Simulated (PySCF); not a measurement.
Species: Sn(iPr)Me3, C₆H₁₆Sn.
Structure used (PBE0-D3(BJ)/def2-SVP), in Å, numbered top down from 1:
```
atom  x, y, z in Å
Sn1   -0.2570   -0.0008   -0.7621
C2    -0.2220   -0.0248    1.4171
C3     0.3839    1.2614    1.9649
C4     0.4978   -1.2645    1.9338
H5    -1.2818   -0.0764    1.7236
H6    -0.1616    2.1571    1.6278
H7     1.4356    1.3799    1.6524
H8     0.3785    1.2701    3.0702
H9     0.4956   -1.2997    3.0384
H10    0.0320   -2.1969    1.5767
H11    1.5539   -1.2818    1.6166
C12    1.7800   -0.0129   -1.4770
H13    1.8025   -0.0198   -2.5765
H14    2.3070   -0.9064   -1.1115
H15    2.3182    0.8790   -1.1239
C16   -1.2532    1.7820   -1.4611
H17   -2.2613    1.8567   -1.0278
H18   -1.3444    1.7648   -2.5569
H19   -0.6808    2.6757   -1.1725
C20   -1.2799   -1.7543   -1.4960
H21   -2.2901   -1.8175   -1.0652
H22   -0.7258   -2.6638   -1.2213
H23   -1.3698   -1.7174   -2.5914
```

The closed-shell ground state was solved at several levels (PySCF, density fitting, gas phase). Atoms past krypton carry effective core potentials; spin–orbit coupling is left out.

| level | basis functions | HOMO (eV) | LUMO (eV) | gap (eV) | dipole (D) |
| --- | --- | --- | --- | --- | --- |
| PBE0/pcSseg-1 (def2-TZVP on Sn) | 232 | -6.90 | 0.71 | 7.61 | 0.14 |
| wB97X-D/pcSseg-1 (def2-TZVP on Sn) | 232 | -8.68 | 2.47 | 11.15 | 0.14 |

Task: What might B3LYP/def2-SVPD (280 basis functions) give for the same quantities?

Result: HOMO -6.73 eV, LUMO -0.09 eV, gap 6.64 eV, dipole 0.20 D.

Task: Over all these levels, which gives the widest orbital gap and which the narrowest?

Result: wB97X-D/pcSseg-1 (def2-TZVP on Sn) (range-separated hybrid) has the widest, 11.15 eV, and B3LYP/def2-SVPD (global hybrid, 20 % exact exchange) the narrowest, 6.64 eV. Functional and basis both differ between the two, so the spread mixes both effects.

Task: How far do the dipole and the HOMO energy spread over the levels?

Result: The dipole runs from 0.14 to 0.20 D (mean 0.16 D) and the HOMO from -8.68 to -6.73 eV.

Wall-clock times with 23 atoms in the input: PBE0/pcSseg-1 Sn:def2-TZVP NMR shielding, 2.3 min; wB97X-D/pcSseg-1 Sn:def2-TZVP NMR shielding, 2.3 min; TDDFT B3LYP/def2-SVPD, 3.3 min. They ran on one thread of AMD EPYC. Each time covers all that its run computed. The hosts were shared with other jobs, which can slow a run.
